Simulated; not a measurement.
Reactions of `[NH]=[W](=[NH])([NH2])[Cl]`.

Isolated molecules relaxed with PBE0-D4/def2-TZVP; ΔE leaves out vibrations. CCSD(T)/CBS is the MP2 limit (def2-TZVPP, def2-QZVPP) plus CCSD(T) − MP2 in def2-TZVPP, frozen cores. This one scheme is used for every species. Functionals use def2-TZVPP. B3LYP here is the variant with VWN-RPA as its local correlation; programs differ in this. Elements past krypton have def2 core potentials. For W outer-core shells are correlated without core-valence functions, which leaves a few kJ/mol of doubt a bond. Each species was taken in one conformer, which may not be the lowest.

```tsv
reaction	CCSD(T)/CBS(def2) (kcal/mol)
`[NH]=[W](=[NH])([NH2])[Cl]` + CH₃OH → `C[O][W](=[NH])(=[NH])[Cl]` + NH₃	-6.8
`[NH]=[W](=[NH])([NH2])[Cl]` + NH₃ → `[NH]=[W](=[NH])([NH2])[NH2]` + HCl	17.9
`[NH]=[W](=[NH])([NH2])[Cl]` + H–F → `[NH]=[W](=[NH])([NH2])[F]` + HCl	4.0
`[NH]=[W](=[NH])([NH2])[Cl]` + H₂O → `[NH]=[W](=[NH])([OH])[Cl]` + NH₃	?
`[NH]=[W](=[NH])([NH2])[Cl]` + H₂O → `[NH]=[W](=[NH])([NH2])[OH]` + HCl	11.8
`[NH]=[W](=[NH])([NH2])[Cl]` + CH₄ → `[CH3][W](=[NH])(=[NH])[Cl]` + NH₃	?
`[NH]=[W](=[NH])([NH2])[Cl]` + HCl → `[NH]=[W](=[NH])([Cl])[Cl]` + NH₃	-12.4
`[NH]=[W](=[NH])([NH2])[Cl]` + H–F → `[NH]=[W](=[NH])([F])[Cl]` + NH₃	-8.6
```

(1) Fill in the missing values. (Estimate.)

Largest T1 diagnostic: 0.020, for `[NH]=[W](=[NH])([NH2])[OH]`.

Results:

(1) Computed: `[NH]=[W](=[NH])([NH2])[Cl]` + H₂O → `[NH]=[W](=[NH])([OH])[Cl]` + NH₃: -3.4 kcal/mol; `[NH]=[W](=[NH])([NH2])[Cl]` + CH₄ → `[CH3][W](=[NH])(=[NH])[Cl]` + NH₃: +20.0 kcal/mol.

Wall times of runs on species here (2 to 11 atoms): PBE0-D4/def2-TZVPP single point (15 runs), 0.15 to 11 s each on 2 to 4 threads, plus one NVIDIA H100 GPU for one of the runs; CCSD(T)/def2-TZVPP single point (15 runs), 0.25 s to 8.8 min each on 2 to 4 threads, plus one NVIDIA H100 GPU for one of the runs. They ran on various AMD EPYC, Arm Neoverse and Intel Xeon processors (where recorded). Some hosts and some GPUs were shared, and the program was a development build.
